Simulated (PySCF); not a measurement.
**Property card for `C#C[SiH2][Si@H]1C[C@H](O)C1`**

Species: C5H10OSi2.
Cartesian coordinates in Å at the GFN2-xTB level; atoms count from 1:
```xyz
18
C5H10OSi2 angstrom
C      3.1153   -0.0683   -0.9681
C      2.4984   -0.6912   -0.1447
Si     1.4566   -1.5945    1.0917
Si    -0.7043   -0.7775    0.9455
C     -0.8067    1.1208    0.6949
C     -1.0000    0.9154   -0.8219
O     -2.0187    1.6931   -1.4039
C     -1.3582   -0.5776   -0.8440
H      3.6718    0.4668   -1.6837
H      1.5814   -3.0225    0.7693
H      2.0897   -1.3697    2.3991
H     -1.6986   -1.3053    1.8963
H      0.0437    1.7494    0.9526
H     -1.7005    1.5677    1.1279
H     -0.0477    1.0873   -1.3467
H     -1.8009    2.6242   -1.2916
H     -2.4365   -0.6838   -0.9397
H     -0.8935   -1.1282   -1.6579
```

Among its groups: alkyne, alcohol, Si–H bond and C–Si bond.

GFN2-xTB geometry:

| Item | Value |
| --- | --- |
| Rotational constants A, B, C of the GFN2-xTB geometry | 2.107, 0.916, 0.730 GHz |

PBE0/pcSseg-1 ground state and GIAO shieldings, non-relativistic (PySCF):

| Item | Value |
| --- | --- |
| Dipole moment | 1.34 D |
| HOMO energy | -7.36 eV |
| LUMO energy | -0.37 eV |
| HOMO–LUMO gap | 6.99 eV |
| Lowest Hirshfeld atomic charge | -0.23 e on O7 |
| Highest Hirshfeld atomic charge | +0.28 e on Si4 |
| 13C chemical shifts (computed TMS as zero) by class | 106.1 (C1), 84.4 (C2), 70.7 (C6), 22.7 (C5/C8) ppm |
| 1H chemical shifts (computed TMS as zero) by class | 4.93 (H15), 4.78 (H12), 4.34 (H10/H11), 1.97 (H13/H18), 1.96 (H9), 1.83 (H14/H17), 0.79 (H16) ppm |
| Isotropic shieldings of nuclei other than C and H, by class | 241 (O7), 414 (Si4), 447 (Si3) ppm |
| Mayer bond orders between heavy atoms | C1–C2 2.56, C2–Si3 0.91, Si3–Si4 0.91, Si4–C5 0.92, C5–C6 0.99, C6–O7 0.96, C6–C8 0.99, C8–Si4 0.93 |

Monoisotopic mass (most abundant isotopes): 142.0270 u.

With B = h/(8π²I), that is 505.379 GHz u Å² over I, the principal moments of inertia are 239.9, 552.0 and 692.3 u Å² (most abundant isotopes); the inertial defect Ic − Ia − Ib is -99.6 u Å² (zero for a rigid planar frame, negative otherwise). The rotational constants make it an asymmetric top with κ = (2B − A − C)/(A − C) = -0.73, nearer the prolate limit (−1). In atomic units the dipole is 0.53 e·bohr (1 au = 2.5417 D).

The structure is a single GFN2-xTB conformer in the gas phase; no vibrational or solvent corrections. NMR classes are plain means over equivalent atoms (diastereotopic ones count apart unless rotation or inversion swaps them), as if these changed places fast; in this geometry the members of some classes differ.

The PBE0/pcSseg-1 NMR shielding run behind this (18 atoms in its input) needed 55 s on one thread of Arm Neoverse N1, with a peak memory of 0.91 GiB. The host was shared, so the time is rough.
